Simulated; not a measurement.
One change: `[SiH3]C[Se][SiH3]` becomes `NC[Se][SiH3]`.

PBE0-D4/def2-TZVP geometries, multiplicity 1. Each molecule was computed in one conformer, which needn't be the lowest.

Scalar relativity is left out up to krypton.

| property | `[SiH3]C[Se][SiH3]` |
| --- | --- |
| LUMO energy (PBE/def2-TZVPP) / eV | -1.29 |
| LUMO energy (PBE0/def2-TZVPP) / eV | -0.43 |
| LUMO energy (ωB97M-V/def2-TZVPP) / eV | 1.31 |
| HOMO–LUMO gap (B3LYP/def2-TZVPP) / eV | 5.77 |
| HOMO–LUMO gap (ωB97M-V/def2-TZVPP) / eV | 10.07 |
| HOMO–LUMO gap (PBE/def2-TZVPP) / eV | 4.24 |

Task: Give the same properties after the change, and the shifts. (Estimate.)

Result: the program gave:
```tsv
property	`NC[Se][SiH3]`	shift
LUMO energy (PBE/def2-TZVPP) / eV	-0.90	0.39
LUMO energy (PBE0/def2-TZVPP) / eV	-0.02	0.41
LUMO energy (ωB97M-V/def2-TZVPP) / eV	1.75	0.44
HOMO–LUMO gap (B3LYP/def2-TZVPP) / eV	6.03	0.26
HOMO–LUMO gap (ωB97M-V/def2-TZVPP) / eV	10.41	0.34
HOMO–LUMO gap (PBE/def2-TZVPP) / eV	4.47	0.23
```

With PBE0 the HOMO rises by 0.13 eV and the LUMO rises by 0.41 eV, so the gap widens by about 0.28 eV. PBE moves the HOMO by 0.17 eV and ωB97M-V by 0.10 eV.

B3LYP here is the variant with VWN-RPA as its local correlation; programs differ in this.

Spin–orbit coupling is left out; it splits and shifts lone-pair levels of the heavy atoms by tenths of an eV.

Positive LUMOs are unbound, so they and the gaps depend on the basis.

Wall-clock times of runs on species here (11 to 12 atoms): PBE0-D4/def2-TZVPP single point (2 runs), 3.6 to 4.4 s each; B97M-V/def2-TZVPP single point, 11 s; wB97M-V/def2-TZVPP single point (2 runs), 13 to 14 s each; PBE0-D4/def2-TZVP relaxation (2 runs), 26 to 35 s each; PBE0-D4/def2-TZVP vibrational analysis, 2.8 min. They ran on 4 threads of AMD EPYC 7B13 or Arm Neoverse V2. The hosts were shared, and the program was a development build.
